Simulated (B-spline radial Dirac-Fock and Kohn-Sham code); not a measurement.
# Auger decay of the 4f7/2 hole in Cm⁵⁺

System: the Cm⁵⁺ ion, configuration [Rn] 5f5.

The run's input, task.json:

```json
{"items": [{
  "Z": 96,
  "q": 5,
  "cfg": [[1, 0, 2], [2, 0, 2], [2, 1, 6], [3, 0, 2], [3, 1, 6], [3, 2, 10], [4, 0, 2], [4, 1, 6], [4, 2, 10], [4, 3, 14], [5, 0, 2], [5, 1, 6], [5, 2, 10], [5, 3, 5], [6, 0, 2], [6, 1, 6]],
  "A": 247,
  "rrms": 5.8153,
  "do": ["binding", "quiet", "decay"],
  "holes": ["K", "L1", "L2", "L3", "M1", "M2", "M3", "M4", "M5", "N1", "N2", "N3", "N4", "N5", "N6", "N7"]
}]}
```

Launch: `python xray_run.py task.json out`

Level of theory: a relativistic independent-particle model: LDA orbitals of the hole state, radiative multipoles to third order, Auger rates from the Coulomb interaction with a continuum orbital, Dirac-Fock energies; a radial B-spline solver. Kinetic energies are configuration averages from the vacuum level; the two-hole energies are estimated from single-hole states.

```csv
transition,kinetic energy (eV),width (meV),share (%)
N7-O3O4,11.90,54.7,11.8
N7-O3O5,24.61,125,26.9
N7-O2O7,72.54,27.1,5.9
N7-O3P1,95.58,5.11,1.1
N7-O4O5,137.5,11.5,2.5
N7-O3O6,144.2,6.19,1.3
N7-O3O7,146.0,48.7,10.5
N7-O5O5,149.0,7.12,1.5
N7-O4O7,260.2,42.5,9.2
N7-O5P3,263.7,5.34,1.2
N7-O5O7,272.0,57.8,12.5
N7-O7P1,341.8,5.63,1.2
N7-O7P2,368.7,5.08,1.1
N7-O7P3,384.4,8.50,1.8
N7-O6O7,391.4,13.9,3.0
N7-O7O7,392.9,14.6,3.2
```

The listed channels hold 95 % of the non-radiative rate. Summed by principal shells, of 0.463 eV in all: NOO 89.9 %, NOP 9.9 %.

Values without a named source are computed, but for edge energies of neutral atoms, which are taken from tables.
